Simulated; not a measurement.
A set of 12 reactions (ligand exchange), with CCSD(T)/CBS values in kJ/mol:

```
                                                                    reaction      ΔE
        `CC(Cl)[CH2][AlH2]` + `C[SiH2]BN` → `C[SiH2]B[NH][AlH2]` + `CC(C)Cl`   -82.6
                                  `CB[SiH2]OC` + `BS` → `BS[SiH2]BC` + CH₃OH    28.3
                        `C/C=C/[SiH2]N` + `C[SeH]` → `C[Se][SiH2]N` + `C=CC`   -63.9
      `C[O][Mo](=[O])([OH])=[S]` + NH₃ → `[NH2][Mo](=[O])([OH])=[S]` + CH₃OH    36.1
                                  `CN[SiH2]BN` + HCl → `NB[SiH2]Cl` + CH₃NH₂   -51.8
                         `CC[SiH2]CO` + `O[SiH3]` → `OC[SiH2]O[SiH3]` + `CC`  -126.0
 `C[CH2][Ge]([F])([F])[F]` + `CC(=O)O` → `CC(=O)[O][Ge]([F])([F])[F]` + `CC`   -13.8
    `[NH2][GaH][CH2][SiH3]` + `NC[SeH]` → `NC[Se][SiH3]` + `[CH3][GaH][NH2]`   -61.0
                     `C[Si](F)([SiH3])Cl` + NH₃ → `C[Si](N)([SiH3])Cl` + H–F    77.7
                                  `C=CO[SiH2]Br` + H–F → `C=CO[SiH2]F` + HBr   -45.5
`CC(C)(C)[NH][Hf]([F])([F])[F]` + H–F → `[F][Hf]([F])([F])[F]` + `CC(C)(C)N`   -93.4
                             `CCSBCl` + `OC(F)(F)F` → `FC(F)(F)OBCl` + `CCS`   -21.0
```

Gas-phase electronic energies from the program, PBE0-D4/def2-TZVP geometries. CCSD(T)/CBS adds triple-zeta CCSD(T) − MP2 to the extrapolated MP2 energy (def2 sets, frozen cores). This one scheme is used for every species. Functionals use def2-TZVPP. B3LYP here is the variant with VWN-RPA as its local correlation; programs differ in this. Elements past krypton have def2 core potentials. For Br, Ga, Ge, Hf, Mo, Se outer-core shells are correlated without core-valence functions, which leaves a few kJ/mol of doubt a bond. Scalar relativity is left out up to krypton. Each species was taken in one conformer, which may not be the lowest. Close contacts that the SMILES don't draw, and that count in the energies: Ge···O 2.15 Å in `CC(=O)[O][Ge]([F])([F])[F]`.

(1) Give the mean, mean absolute and largest difference (level minus CCSD(T)/CBS, kJ/mol) for: PBE-D4, PBE0-D4, B3LYP-D4, ωB97X-V, B2PLYP, r2SCAN, B3LYP, MP2/def2-TZVPP, SCS-MP2/def2-TZVPP, CCSD/def2-TZVPP, HF/def2-QZVPP, HF/CBS(def2), MP2/CBS(def2), CCSD/CBS(def2). (Best estimate.)

The largest T1 diagnostic in the set is 0.025, for `[NH2][Mo](=[O])([OH])=[S]` (customary mark 0.02).

CCSD(T)/CBS is a level of theory with its own doubt, and the functionals carry their triple-zeta basis error, so these figures describe this set and don't rank the functionals.

Results:

(1) Computed: 
```tsv
level	mean	mean absolute	largest
PBE-D4	1.6	6.1	15.5
PBE0-D4	0.2	4.4	-8.3
B3LYP-D4	-0.7	3.8	-12.9
ωB97X-V	-1.3	4.2	-15.4
B2PLYP	-1.8	5.6	-16.0
r2SCAN	-1.6	5.4	-18.3
B3LYP	-2.1	7.8	-26.4
MP2/def2-TZVPP	-0.1	3.1	-9.6
SCS-MP2/def2-TZVPP	-1.3	4.0	-9.7
CCSD/def2-TZVPP	-1.1	4.7	-8.8
HF/def2-QZVPP	-7.8	15.8	-35.0
HF/CBS(def2)	-7.8	16.0	-35.3
MP2/CBS(def2)	0.1	3.5	6.8
CCSD/CBS(def2)	-0.9	2.7	-4.9
```

Wall times of runs on species here (2 to 19 atoms): PBE-D4/def2-TZVPP single point (43 runs), 0.2 to 9 s each on 2 to 4 threads, plus one NVIDIA H100 GPU for 2 of the runs; B3LYP-D4/def2-TZVPP single point (43 runs), 0.25 to 11 s each on 2 to 4 threads, plus one NVIDIA H100 GPU for 2 of the runs; wB97X-V/def2-TZVPP single point (43 runs), 0.4 to 17 s each on 2 to 4 threads, plus one NVIDIA H100 GPU for 2 of the runs; MP2/def2-QZVPP single point (36 runs), 4.3 to 50 s each on 2 to 4 threads, plus one NVIDIA H100 GPU for 3 of the runs; PBE0-D4/def2-TZVP relaxation (43 runs), 0.65 s to 2 min each on 2 to 4 threads, plus one NVIDIA H100 GPU for 3 of the runs; PBE0-D4/def2-TZVP vibrational analysis (37 runs), 1.2 s to 5.1 min each on 2 to 4 threads, plus one NVIDIA H100 GPU for one of the runs. They ran on various AMD EPYC, Arm Neoverse and Intel Xeon processors (where recorded). Some hosts and some GPUs were shared, and the program was a development build.
